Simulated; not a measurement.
CH₆AsCuO⁺, that is Cu(AsH3)(OMe) with one electron fewer. Charge 1, multiplicity 2. Geometry r2SCAN-D4/def2-SVP, that of the neutral singlet; atoms count from 1.

```tsv
atom	x (Å)	y (Å)	z (Å)
Cu1	-0.069	0.491	0.130
As2	-2.112	1.076	0.757
H3	-3.293	0.744	-0.129
H4	-2.472	2.527	0.998
H5	-2.704	0.533	2.040
O6	1.587	0.113	-0.360
C7	2.127	-1.093	-0.763
H8	2.081	-1.893	0.014
H9	3.205	-0.975	-1.012
H10	1.650	-1.523	-1.675
```

(1) Estimate the Mulliken populations from the PBE0/def2-TZVP orbitals of the program.

(2) Where does the spin sit?

(3) And the Mayer bond orders between heavy atoms (over 0.3)?

Results:

(1) 
| atom | charge (e) | spin (α − β) | d electrons |
| --- | --- | --- | --- |
| Cu1 | 0.12 | 0.15 | 9.72 |
| As2 | 0.16 | -0.01 | – |
| H3 | 0.16 | 0.00 | – |
| H4 | 0.17 | 0.00 | – |
| H5 | 0.16 | 0.00 | – |
| O6 | -0.17 | 0.73 | – |
| C7 | -0.20 | -0.02 | – |
| H8 | 0.20 | 0.08 | – |
| H9 | 0.19 | 0.00 | – |
| H10 | 0.20 | 0.07 | – |
Mulliken values depend strongly on the basis.

(2) Summed by element: Cu 0.15, As -0.01, H 0.15, O 0.73, C -0.02, of 1 unpaired in all. Largest on single atoms: O6 0.73, Cu1 0.15, H8 0.08.

(3) Cu1–As2 0.95 (2.22 Å); Cu1–O6 0.84 (1.77 Å); O6–C7 0.97 (1.38 Å).
